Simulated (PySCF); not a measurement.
Dipole moment (D) of eight boron compounds: PBE beside M06-2X, computed with PySCF for isolated molecules in the bases named; differences from unrounded values. The eight are the first of their class met in an unordered collection, after screening for sound electronic states; none was chosen by its value, except that the dipole had to exceed 0.05 D. Each molecule has one DFT geometry for both levels.

```
molecule                                                                                                                                basis  M06-2X
----------------------------------------------------------------------------------------------------------------------------------  ---------  ------
B(All)(F)(OH) (C3H6BFO), SMILES FB(O)CC=C                                                                                           def2-TZVP    2.61
B(H)(Cl)2(MeCN) (C₂H₄BCl₂N), SMILES CC#N.ClBCl (of its parts, which are bonded in the computed structure), neutral, multiplicity 1  def2-TZVP    9.46
B(H)(OH)(NMe2) (C2H8BNO), SMILES CN(C)BO                                                                                            def2-TZVP    2.77
CH₃BBr₂, SMILES CB(Br)Br                                                                                                            def2-TZVP    1.48
B(Cl)(vinyl)(NH2) (C₂H₅BClN), SMILES C=CB(N)Cl                                                                                      def2-TZVP    2.63
B(F)(NHMe)(OMe) (C2H7BFNO), SMILES B(OC)(NC)F                                                                                       def2-TZVP    3.37
B(H)(Cl)(NMe2) (C2H7BClN), SMILES CN(C)BCl                                                                                          def2-TZVP    2.87
C3H7BO, SMILES C=CB(C)O                                                                                                             def2-TZVP    1.17
```

Q: Estimate the PBE values and say how PBE differs from M06-2X over the set. (An estimate is asked for; the answer gives what the named calculation found.)

A: 
```json
[
 {"molecule": "B(All)(F)(OH) (C3H6BFO), SMILES FB(O)CC=C", "PBE": "2.35", "difference": "-0.25"},
 {"molecule": "B(H)(Cl)2(MeCN) (C₂H₄BCl₂N), SMILES CC#N.ClBCl (of its parts, which are bonded in the computed structure), neutral, multiplicity 1", "PBE": "8.92", "difference": "-0.54"},
 {"molecule": "B(H)(OH)(NMe2) (C2H8BNO), SMILES CN(C)BO", "PBE": "2.77", "difference": "0.00"},
 {"molecule": "CH₃BBr₂, SMILES CB(Br)Br", "PBE": "1.34", "difference": "-0.14"},
 {"molecule": "B(Cl)(vinyl)(NH2) (C₂H₅BClN), SMILES C=CB(N)Cl", "PBE": "2.55", "difference": "-0.08"},
 {"molecule": "B(F)(NHMe)(OMe) (C2H7BFNO), SMILES B(OC)(NC)F", "PBE": "3.19", "difference": "-0.19"},
 {"molecule": "B(H)(Cl)(NMe2) (C2H7BClN), SMILES CN(C)BCl", "PBE": "2.85", "difference": "-0.02"},
 {"molecule": "C3H7BO, SMILES C=CB(C)O", "PBE": "1.11", "difference": "-0.07"}
]
```
PBE lies below M06-2X in 7 and above it in 0 of the eight; the mean signed difference is -0.16 and the largest -0.54 D.
